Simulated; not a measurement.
## One elementary step

Start structure (CH$_{8}$OSn, closed shell), relaxed at PBE0-D4/def2-TZVP:

```
atom    x (Å)    y (Å)    z (Å)
 Sn1  -0.7452   1.4619  -0.0022
  O2   0.3468  -0.0613  -0.6091
  C3  -0.2312  -1.3394  -0.6497
  H4  -2.0784   1.5782  -1.0648
  H5   0.3160   2.7832  -0.1025
  H6  -1.2573   1.1193   1.5914
  H7   2.1747  -0.2086   1.1154
  H8   2.6093  -0.2111   1.7254
  H9  -0.5554  -1.6878   0.3417
 H10  -1.0976  -1.3890  -1.3251
 H11   0.5183  -2.0452  -1.0204
```

The step: CH₆OSn ([CH3][O][SnH3]) + H₂ → CH₄O ([CH3][OH]) + SnH₄; bonds formed: Sn1–H8, O2–H7; bonds broken: Sn1–O2, H7–H8. Computed with an electronic-structure code (basis: def2-TZVPP and def2-QZVPP); correlated methods freeze the cores. Filled d shells of the heavier atoms are correlated. Core potentials replace the inner electrons of the atoms past krypton. The def2 sets are not built for correlating such inner shells, so the correlated values are less sure here. Extrapolation: Hartree–Fock as exp(−7.88 √X), correlation as X^−2.97. Energies below are by CCSD(T) at an estimated basis limit (MP2 extrapolated from triple and quadruple zeta, plus CCSD(T) − MP2 in triple zeta).

**Question.** What are the electronic barrier and the energy of the step, from the start structure to the end structure? (An estimate is asked for; the value comes from the calculation.)

**Answer.** Computed: Barrier 1.484 eV; step energy -0.115 eV (downhill); reverse barrier, their difference, 1.599 eV. Barrier and step energy count from the start structure, the reverse barrier from the end structure.

The saddle point: One imaginary mode of 1278i cm⁻¹.
```json
{"pair": "Sn1–H8", "start (Å)": "4.13", "saddle (Å)": "2.11", "end (Å)": "1.71"}
{"pair": "O2–H7", "start (Å)": "2.52", "saddle (Å)": "1.19", "end (Å)": "0.96"}
{"pair": "Sn1–O2", "start (Å)": "1.97", "saddle (Å)": "2.17", "end (Å)": "3.09"}
{"pair": "H7–H8", "start (Å)": "0.75", "saddle (Å)": "1.05", "end (Å)": "3.25"}
```

Zero-point energy (harmonic, PBE0-D4): ZPE is 1.999 eV at the start and 2.032 eV at the saddle, so the barrier goes from 1.484 to 1.516 eV.

T1 diagnostic: at most 0.015.

Labels in which every atom is bracketed show which atoms are joined, not bond orders.

For scale, one of the runs: CCSD(T)/def2-TZVPP, 224 basis functions, launched by `dft run in.yaml --threads 4 --pin off --events-out ev --progress --plain --max-ram 9574MiB`. Hardware: 4 CPU threads of an Arm Neoverse V2, shared host. Wall time 88 s; peak host memory 4 GiB.
